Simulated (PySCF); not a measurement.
# Correlation energy of Rf⁶⁷⁺ (rutherfordium, charge +67)

[Kr] 4d1, 2D determinant. All numbers are calculated (PySCF 2.14, the spin-free X2C one-electron Hamiltonian (Gaussian nucleus), in an uncontracted even-tempered set (17 s from 11 bohr⁻², ratio 2.5; 14 p from 15 bohr⁻², ratio 2.5; 8 d from 15 bohr⁻², ratio 2.5; 4 f from 60 bohr⁻², ratio 2.7; 3 g from 90 bohr⁻², ratio 2.7)). Frozen: [Ar] 3d10; 9 electrons correlated; the 35 highest virtual orbitals of each spin left out.

MP2 pair energies summed by pair of shells (mhartree):

```
 pair   energy  share (%)
4p-4p  -210.14       71.7
4p-4d   -34.37       11.7
4s-4p   -33.21       11.3
4s-4s    -9.00        3.1
4s-4d    -6.56        2.2
```

Total MP2 correlation energy: -293.29 mhartree.

At this charge the one-electron X2C treatment keeps the bare 1/r₁₂, with no two-electron picture change or Breit term. The effect here is smaller than on the frozen 1s shell; and a scalar Hamiltonian misses the large spin-orbit splitting of the p shells, which matters for ns² → np² pairs.
